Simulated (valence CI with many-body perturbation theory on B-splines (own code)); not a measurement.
E1 transitions of Hs LXXVI

Level of theory: relativistic CI+MBPT: five valence electrons over a frozen Dirac-Fock core [Ar] 3d10, radial functions for each j: 9 s, 9 p, 8 d, 6 f, 3 g, 1 h, with the one-electron correlation potential Σ1, the two-electron term Σ2, the three-electron term Σ3, Breit, model QED; selected CI, second order for the rest (own B-spline code, finite nucleus).

No measured spectrum was set against this ion. As an estimate, large intervals hold to a few tenths of a per cent, small ones and those within an open d or f shell to about a per cent. Among the levels kept, up to 560 cm⁻¹ of a level comes from second order outside the variational space, and about a tenth of that is noise between levels of different J, which matters for small intervals.

Lines 151 to 200 of 238 in falling wavelength, among levels below 112.47 Ry, chosen from the strongest by gf and those to the six lowest levels. Wavelengths and rates use the calculated energies. Electric multipoles are in the length gauge, E1 and E2 with the static RPA response of the core. Weak lines are less certain than strong ones. Lines between different terms over intervals too small for the method are left out, as are lines whose strength nearly cancels. The highest levels of a list are the least certain.

Levels are named by their leading jj configuration (3d3/2^4 stands for four electrons in 3d with j = 3/2), which in mixed levels can hold well under half, so a name can repeat and another be missing. Letters in brackets count levels of one name in rising energy.

```tsv
λ vac (nm)	Upper	Lower	A (s⁻¹)	S (a.u.)
2.689	(4s^2 4p1/2 4p3/2 4f5/2) J=3/2 [a]	(4s^2 4p1/2 4p3/2 4d3/2) J=3/2 [a]	1.26e+11	4.85e-03
2.682	(4s^2 4p1/2 4p3/2 4d5/2) J=1/2	(4s^2 4p1/2 4p3/2^2) J=3/2	2.20e+11	4.18e-03
2.677	(4s^2 4p1/2 4p3/2 4f5/2) J=5/2 [b]	(4s^2 4p1/2 4p3/2 4d3/2) J=3/2 [a]	1.35e+11	7.68e-03
2.667	(4s^2 4p1/2 4p3/2 4f5/2) J=5/2 [b]	(4s^2 4p1/2 4p3/2 4d3/2) J=5/2 [a]	2.28e+11	1.28e-02
2.655	(4s 4p1/2^2 4p3/2 4d5/2) J=3/2 [b]	(4s 4p1/2^2 4p3/2^2) J=5/2	7.35e+10	2.71e-03
2.653	(4s^2 4p1/2 4p3/2 4d5/2) J=5/2 [b]	(4s^2 4p1/2^2 4f5/2) J=5/2	3.38e+10	1.87e-03
2.647	(4s^2 4p1/2 4p3/2 4f5/2) J=9/2	(4s^2 4p1/2 4p3/2 4d3/2) J=7/2	3.06e+12	2.80e-01
2.634	(4s^2 4p1/2 4p3/2 4d5/2) J=7/2 [b]	(4s^2 4p1/2^2 4f5/2) J=5/2	1.45e+11	1.05e-02
2.631	(4s 4p1/2^2 4p3/2 4d5/2) J=5/2 [b]	(4s 4p1/2^2 4p3/2^2) J=5/2	1.13e+11	6.08e-03
2.630	(4s^2 4p1/2 4p3/2^2) J=3/2	(4s^2 4p1/2^2 4d3/2) J=3/2	9.09e+04	3.26e-09
2.626	(4s^2 4p1/2 4p3/2 4f5/2) J=3/2 [b]	(4s^2 4p1/2 4p3/2 4d3/2) J=3/2 [a]	1.99e+11	7.13e-03
2.609	(4s^2 4p1/2 4p3/2 4d5/2) J=3/2 [b]	(4s^2 4p1/2^2 4f5/2) J=5/2	1.22e+10	4.30e-04
2.582	(4s^2 4p1/2 4d3/2 4d5/2) J=5/2 [b]	(4s^2 4p1/2 4p3/2 4d3/2) J=5/2 [a]	1.06e+11	5.40e-03
2.580	(4s^2 4p1/2 4d3/2 4d5/2) J=7/2 [b]	(4s^2 4p1/2 4p3/2 4d3/2) J=7/2	1.46e+11	9.89e-03
2.577	(4s^2 4p1/2 4p3/2^2) J=5/2	(4s^2 4p1/2^2 4d3/2) J=3/2	9.35e+10	4.74e-03
2.531	(4s^2 4p1/2 4d3/2 4d5/2) J=7/2 [b]	(4s^2 4p1/2 4p3/2 4d3/2) J=5/2 [a]	1.33e+11	8.49e-03
2.521	(4s^2 4p1/2 4p3/2^2) J=1/2	(4s^2 4p1/2^2 4d3/2) J=3/2	7.10e+06	1.12e-07
1.639	(4s 4p1/2^2 4d3/2^2) J=3/2	(4s^2 4p1/2 4p3/2^2) J=5/2	6.82e+07	5.93e-07
1.619	(4s 4p1/2^2 4d3/2^2) J=5/2	(4s^2 4p1/2 4p3/2^2) J=5/2	2.86e+08	3.60e-06
1.619	(4s 4p1/2^2 4d3/2^2) J=3/2	(4s^2 4p1/2 4p3/2^2) J=3/2	6.31e+03	5.29e-11
1.599	(4s 4p1/2^2 4d3/2^2) J=5/2	(4s^2 4p1/2 4p3/2^2) J=3/2	3.70e+07	4.47e-07
1.588	(4s 4p1/2^2 4d3/2^2) J=3/2	(4s^2 4p1/2^2 4f5/2) J=5/2	5.48e+08	4.33e-06
1.569	(4s 4p1/2^2 4d3/2^2) J=5/2	(4s^2 4p1/2^2 4f5/2) J=5/2	4.33e+09	4.95e-05
1.556	(4s 4p1/2^2 4p3/2 4d3/2) J=5/2 [a]	(4s^2 4p1/2^2 4d5/2) J=5/2	1.10e+09	1.23e-05
1.554	(4s 4p1/2^2 4p3/2 4d3/2) J=3/2 [a]	(4s^2 4p1/2^2 4d5/2) J=5/2	1.49e+08	1.10e-06
1.537	(4s 4p1/2^2 4p3/2 4d3/2) J=7/2	(4s^2 4p1/2^2 4d5/2) J=5/2	1.03e+11	1.48e-03
1.508	(4s 4p1/2^2 4p3/2 4d3/2) J=3/2 [b]	(4s^2 4p1/2^2 4d5/2) J=5/2	1.24e+10	8.39e-05
1.495	(4s 4p1/2^2 4p3/2 4d3/2) J=5/2 [b]	(4s^2 4p1/2^2 4d5/2) J=5/2	9.57e+09	9.47e-05
1.400	(4s^2 4p1/2 4d3/2^2) J=5/2	(4s^2 4p1/2^2 4d5/2) J=5/2	2.34e+08	1.90e-06
1.340	(4s^2 4p1/2 4d3/2^2) J=3/2	(4s^2 4p1/2^2 4d5/2) J=5/2	2.43e+10	1.15e-04
1.302	(4s 4p1/2^2 4p3/2 4d3/2) J=5/2 [a]	(4s^2 4p1/2^2 4d3/2) J=3/2	7.68e+10	5.02e-04
1.301	(4s 4p1/2^2 4p3/2 4d5/2) J=5/2 [a]	(4s^2 4p1/2^2 4d5/2) J=5/2	2.39e+12	1.56e-02
1.301	(4s 4p1/2^2 4p3/2 4d3/2) J=3/2 [a]	(4s^2 4p1/2^2 4d3/2) J=3/2	6.14e+11	2.67e-03
1.300	(4s 4p1/2^2 4p3/2 4d3/2) J=1/2 [a]	(4s^2 4p1/2^2 4d3/2) J=3/2	2.15e+10	4.65e-05
1.298	(4s 4p1/2^2 4p3/2^2) J=5/2	(4s^2 4p1/2^2 4p3/2) J=3/2	3.49e+12	2.26e-02
1.291	(4s 4p1/2^2 4p3/2 4d5/2) J=7/2 [a]	(4s^2 4p1/2^2 4d5/2) J=5/2	8.30e+11	7.05e-03
1.287	(4s 4p1/2^2 4p3/2 4d5/2) J=3/2 [a]	(4s^2 4p1/2^2 4d5/2) J=5/2	1.60e+12	6.72e-03
1.276	(4s 4p1/2^2 4p3/2 4d5/2) J=7/2 [b]	(4s^2 4p1/2^2 4d5/2) J=5/2	1.11e+13	9.09e-02
1.269	(4s 4p1/2^2 4p3/2 4d3/2) J=3/2 [b]	(4s^2 4p1/2^2 4d3/2) J=3/2	8.78e+12	3.54e-02
1.263	(4s 4p1/2^2 4p3/2^2) J=1/2	(4s^2 4p1/2^2 4p3/2) J=3/2	8.82e+12	1.75e-02
1.261	(4s 4p1/2^2 4p3/2^2) J=3/2	(4s^2 4p1/2^2 4p3/2) J=3/2	1.62e+13	6.43e-02
1.259	(4s 4p1/2^2 4p3/2 4d3/2) J=5/2 [b]	(4s^2 4p1/2^2 4d3/2) J=3/2	1.77e+13	1.05e-01
1.259	(4s 4p1/2^2 4p3/2 4d5/2) J=3/2 [b]	(4s^2 4p1/2^2 4d5/2) J=5/2	1.03e+13	4.07e-02
1.257	(4s 4p1/2^2 4p3/2 4d3/2) J=1/2 [b]	(4s^2 4p1/2^2 4d3/2) J=3/2	1.44e+13	2.82e-02
1.254	(4s 4p1/2^2 4p3/2 4d5/2) J=5/2 [b]	(4s^2 4p1/2^2 4d5/2) J=5/2	8.98e+12	5.24e-02
1.203	(4s^2 4p1/2 4d3/2 4d5/2) J=7/2 [a]	(4s^2 4p1/2^2 4d5/2) J=5/2	5.07e+09	3.49e-05
1.200	(4s^2 4p1/2 4d3/2 4d5/2) J=5/2 [a]	(4s^2 4p1/2^2 4d5/2) J=5/2	7.88e+11	4.03e-03
1.199	(4s^2 4p1/2 4p3/2 4d3/2) J=5/2 [a]	(4s^2 4p1/2^2 4p3/2) J=3/2	9.41e+09	4.80e-05
1.197	(4s^2 4p1/2 4p3/2 4d3/2) J=3/2 [a]	(4s^2 4p1/2^2 4p3/2) J=3/2	1.49e+12	5.05e-03
1.197	(4s^2 4p1/2 4p3/2 4d3/2) J=1/2 [a]	(4s^2 4p1/2^2 4p3/2) J=3/2	1.95e+09	3.29e-06
```

Cost: the calculation behind this took 4.3 min on one thread of Arm Neoverse V1. The host was shared with other jobs, which can slow a run.
